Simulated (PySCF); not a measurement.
## Substituent effects on chemical shifts

Parent skeleton `[O:1]=[CH:2][CH:3]1[CH2:4][CH2:5][SiH2:6][CH2:7]1`; one hydrogen on atom 5 is replaced by X. Hydrogens on one atom are averaged.

[PySCF: geometry from GFN2-xTB; PBE0/pcSseg-1 with gauge-including orbitals; no relativistic terms; one conformer; in vacuum]

Chemical shifts δ = σref − σ; $^{17}$O (336.08 ppm) vs H2O; $^{13}$C (186.93 ppm) and $^{29}$Si (349.16 ppm) and $^{1}$H (31.72 ppm) against TMS, all at this level.

Known members:
```tsv
X	O1	C2	C3	C4	C5	Si6	C7	H(C2)	H(C3)
ethynyl	694.3	212.5	57.1	40.4	12.3	-20.0	12.6	10.30	3.03
```

Four more derivatives gave (δ, ppm):
| compound | O1 | C2 | C3 | C4 | C5 | Si6 | C7 | H(C2) | H(C3) |
| --- | --- | --- | --- | --- | --- | --- | --- | --- | --- |
| 1 | 675.7 | 206.9 | 58.2 | 39.7 | 36.7 | -27.1 | 7.3 | 10.25 | 2.39 |
| 2 | 677.4 | 215.2 | 54.9 | 31.1 | 30.9 | -30.5 | 15.1 | 10.26 | 3.31 |
| 3 | 677.5 | 214.2 | 55.5 | 37.1 | 25.5 | -25.2 | 13.4 | 10.22 | 3.26 |
| 4 | 687.2 | 206.4 | 54.9 | 39.4 | 26.1 | -23.5 | 12.1 | 9.62 | 2.22 |

Q: Their substituents are CH2CN, CHF2, allyl, cPr. Which is which?

A: 1: X = cPr (O=C[C@@H]1C[SiH2][C@H](C2CC2)C1); 2: X = CHF2 (O=C[C@@H]1C[SiH2][C@@H](C(F)F)C1); 3: X = allyl (C=CC[C@@H]1C[C@@H](C=O)C[SiH2]1); 4: X = CH2CN (N#CC[C@@H]1C[C@H](C=O)C[SiH2]1).

Unscaled 17O shifts of doubly bonded oxygen tend to come out too high, by tens of ppm or more. Experimental scales use liquid or dissolved standards, which lie at an offset from isolated H2O (liquid H2O: subtract about 36 ppm).

Cost: 5 timed runs behind this (PBE0/pcSseg-1 NMR shielding; inputs of 19 to 24 atoms) needed 42 to 71 s of wall time each (median 53 s), on one thread of Arm Neoverse V2. The hosts were shared with other jobs.
